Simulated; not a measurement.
Species: CH4BO3 (charge 0, doublet). It need not be the lowest isomer of its formula. 
Coordinates optimised at B3LYP-D3(BJ)/def2-TZVP:
SMILES: [CH2]OB(O)O
```xyz
9

C      1.7650    -0.5270    -0.6187
O      0.4774    -0.8279    -0.3128
B     -0.4325     0.0936     0.1369
O     -0.0279     1.3930     0.3167
O     -1.6900    -0.3949     0.3692
H      2.3819    -1.3713    -0.8771
H      2.1454     0.4587    -0.4001
H     -0.6951     2.0052     0.6341
H     -2.3350     0.2409     0.6861
```
Charge 0, spin multiplicity 2.

Quantity: atomisation energy (electronic, to ground-state atoms), in kJ/mol. Correlated levels leave the core frozen unless marked. UHF or UKS for open shells. No spin-orbit coupling. Non-relativistic. The coupled-cluster limit lacks core correlation, which all-electron functionals hold. CBS(X,Y): correlation extrapolated as X^-3; Hartree-Fock from the larger set.

| level | program | atomisation energy (kJ/mol) | minus last row |
|---|---|---|---|
| HF/cc-pVQZ | unnamed code | 2730.7 | -1054.1 |
| r2SCAN-D4/def2-TZVPD | unnamed code + dftd4 | 3818.4 | 33.6 |
| PBE0/STO-3G | unnamed code | 4061.1 | 276.3 |
| PBE0-D4/def2-TZVPD | unnamed code + dftd4 | 3788.1 | 3.3 |
| r2SCAN0-D4/def2-TZVPD | unnamed code + dftd4 | 3729.8 | -55.0 |
| HSE06-D4/def2-TZVPD | unnamed code + dftd4 | 3792.4 | 7.6 |
| LC-wPBE/def2-TZVPD | unnamed code | 3793.4 | 8.6 |
| RPA@PBE/cc-pVTZ | unnamed code | 3492.6 | -292.2 |
| MP2/cc-pVTZ | unnamed code | 3800.5 | 15.7 |
| MP2/cc-pVQZ | unnamed code | 3865.4 | 80.6 |
| RI-MP2/cc-pVQZ | unnamed code | 3864.7 | 79.9 |
| CCSD/STO-3G | unnamed code | 3332.8 | -452.0 |
| CCSD/cc-pVDZ | unnamed code | 3422.1 | -362.7 |
| CCSD(T)/STO-3G | unnamed code | 3352.5 | -432.3 |
| CCSD(T)/CBS(cc-pVTZ,cc-pVQZ) | unnamed code | 3784.8 | 0.0 |
